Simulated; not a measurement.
Reactions of C₃H₁₁NSi, SMILES `C[SiH2]N(C)C`.

Computed with an electronic-structure code on PBE0-D4/def2-TZVP structures; ΔE is electronic, products minus reactants. CCSD(T)/CBS is the MP2 limit (def2-TZVPP, def2-QZVPP) plus CCSD(T) − MP2 in def2-TZVPP, frozen cores. This one scheme is used for every species. Functionals use def2-TZVPP. Elements past krypton have def2 core potentials. For Te outer-core shells are correlated without core-valence functions, which leaves a few kJ/mol of doubt a bond. One conformer a species, not always the lowest.

| reaction | B2PLYP (kJ/mol) | HF/CBS(def2) (kJ/mol) | CCSD(T)/CBS(def2) (kJ/mol) |
| --- | --- | --- | --- |
| `C[SiH2]N(C)C` + H₂ → `CN(C)[SiH3]` + CH₄ | -30 | -48 | -22 |
| `C[SiH2]N(C)C` + `N[SiH](F)P` → `CN(C)[SiH3]` + `C[Si](N)(F)P` | -6 | -6 | -6 |
| `C[SiH2]N(C)C` + `BN[SiH3]` → `BN([SiH3])[SiH2]C` + `CNC` | 2 | -2 | -1 |
| `C[SiH2]N(C)C` + `O[SiH](O)[SiH3]` → `C[SiH2][SiH](O)O` + `CN(C)[SiH3]` | 10 | 7 | 10 |
| `C[SiH2]N(C)C` + `O[SiH](O)C[SiH2]Cl` → `C[SiH2]C[SiH2]Cl` + `CN(C)[SiH](O)O` | -10 | -14 | -8 |
| `C[SiH2]N(C)C` + `OB(O)[TeH]` → `C[SiH2][Te]B(O)O` + `CNC` | -22 | -20 | -26 |
| `C[SiH2]N(C)C` + H₂S → `CN(C)[SiH2]S` + CH₄ | -78 | -75 | -77 |
| `C[SiH2]N(C)C` → CH₄ + `CN(C)[SiH]` | 128 | 137 | 138 |
| `C[SiH2]N(C)C` → `CNC` + `C[SiH]` | 275 | 265 | 283 |
| `C[SiH2]N(C)C` → `C[Si](C)(C)N` | -156 | -146 | -161 |

Largest T1 diagnostic: 0.015, for `CN(C)[SiH]`.

Wall times of runs on species here: PBE0-D4/def2-TZVP vibrational analysis (14 runs), 0.15 s to 3.6 min each. They ran on 2 to 8 threads of various AMD EPYC, Arm Neoverse and Intel Xeon processors (where recorded), plus one NVIDIA H100 GPU for 3 of the runs. Some shared hosts and GPUs; development build.
